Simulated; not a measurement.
Reactions of C₂H₆FNS (`NCSCF`).

Computed with an electronic-structure code on PBE0-D4/def2-TZVP structures; ΔE is electronic, products minus reactants. CCSD(T)/CBS is the MP2 limit (def2-TZVPP, def2-QZVPP) plus CCSD(T) − MP2 in def2-TZVPP, frozen cores. This one scheme is used for every species, atoms too. DFT in def2-TZVPP. B3LYP here is the variant with VWN-RPA as its local correlation; programs differ in this. No spin–orbit coupling; open shells (•) take unrestricted orbitals. Spin–orbit coupling would lower the free atoms: a little for C, F, S. Each species was taken in one conformer, which may not be the lowest.

```
                             reaction  ωB97M-V (kJ/mol)  HF/CBS(def2) (kJ/mol)  B3LYP-D4 (kJ/mol)  MP2/CBS(def2) (kJ/mol)  CCSD(T)/CBS(def2) (kJ/mol)
        `NCSCF` + NH₃ → `NCN` + `FCS`                16                      5                 16                      25                          19
        `NCSCF` + H₂S → `FCSCS` + NH₃               -30                    -17                -31                     -40                         -33
    `NCSCF` + `OBF` → `FBOCF` + `NCS`                24                      5                 23                      32                          26
        `NCSCF` + H–F → `NCF` + `FCS`                -6                    -24                 -9                      17                           7
`NCSCF` + `C=CCO` → `C=CCOCF` + `NCS`                 1                    -12                  1                       9                           3
                  `NCSCF` → `CSC(N)F`               -49                    -43                -46                     -48                         -46
            `NCSCF` → `[CH]F` + `NCS`               366                    316                368                     396                         367
 `NCSCF` → 2 C• + F• + 6 H• + N• + S•              3959                   2726               3940                    4002                        3935
        `NCSCF` + H₂O → `NCSCO` + H–F                -9                     -4                -10                     -18                         -14
          `NCSCF` + H₂ → `CSCN` + H–F              -108                   -114               -107                    -125                        -119
```

Largest T1 diagnostic: 0.018, for `[CH]F`.

Wall-clock times of runs on species here (2 to 13 atoms): PBE0-D4/def2-TZVPP single point (19 runs), 0.05 to 4.8 s each; B97M-V/def2-TZVPP single point (15 runs), 0.15 to 17 s each; wB97M-V/def2-TZVPP single point (19 runs), 0.15 to 18 s each; PBE0-D4/def2-TZVP relaxation (19 runs), 0.15 to 64 s each; MP2/def2-QZVPP single point (12 runs), 6 to 34 s each; PBE0-D4/def2-TZVP vibrational analysis (15 runs), 0.15 s to 3.2 min each. They ran on 2 to 4 threads of various AMD EPYC, Arm Neoverse and Intel Xeon processors (where recorded). Some hosts were shared, and the program was a development build.
